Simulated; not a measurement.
Reactions of `C[O][InH][NH2]`.

Gas-phase electronic energies from the program, PBE0-D4/def2-TZVP geometries. CCSD(T)/CBS adds triple-zeta CCSD(T) − MP2 to the extrapolated MP2 energy (def2 sets, frozen cores). This one scheme is used for every species, atoms too. Functionals use def2-TZVPP. Open shells (•) are unrestricted, without spin–orbit coupling. Elements past krypton have def2 core potentials. For In, Se, Sn outer-core shells are correlated without core-valence functions, so the limit isn't a true one: a few kJ/mol of doubt a bond, and 10 to 20 or more in all where bonds break to atoms. Scalar relativity is left out up to krypton. Each species was taken in one conformer, which may not be the lowest.

```csv
reaction,r2SCAN-D4 (kJ/mol),CCSD(T)/CBS(def2) (kJ/mol)
`C[O][InH][NH2]` + `[OH][AlH2]` → `[NH2][InH][AlH][OH]` + CH₃OH,-20,-17
`C[O][InH][NH2]` + `C[O][SnH2][SH]` → `C[O][In]([NH2])[SH]` + `C[O][SnH3]`,-14,-14
`C[O][InH][NH2]` → H• + `C[O][In][NH2]`•,286,314
`C[O][InH][NH2]` + `C#N` → `C[O][InH][C]#N` + NH₃,-34,-32
`C[O][InH][NH2]` + `NC[SeH]` → `[NH2][InH][CH2][SeH]` + `CON`,178,182
`C[O][InH][NH2]` + `F[C](F)F`• → `C[O][In][NH2]`• + trifluoromethane,-162,-165
`C[O][InH][NH2]` + `O=[CH][AlH][OH]` → `[NH2][InH][AlH][OH]` + `COC=O`,-104,-84
`C[O][InH][NH2]` + fluoromethane → `C[O][InH][CH2]F` + NH₃,48,54
`C[O][InH][NH2]` + HCl → `C[O][InH][Cl]` + NH₃,-120,-113
`C[O][InH][NH2]` + HCl → `[NH2][InH][Cl]` + CH₃OH,-101,-97
```

Largest T1 diagnostic: 0.021, for `C[O][In][NH2]`•.

Wall times of runs on species here (2 to 11 atoms): PBE0-D4/def2-TZVPP single point (23 runs), 0.2 to 8.5 s each; PBE0-D4/def2-TZVP vibrational analysis (23 runs), 1.5 s to 6.7 min each. They ran on 2 to 4 threads of various AMD EPYC, Arm Neoverse and Intel Xeon processors (where recorded). Some hosts were shared, so the times are rough. The program was a development build.
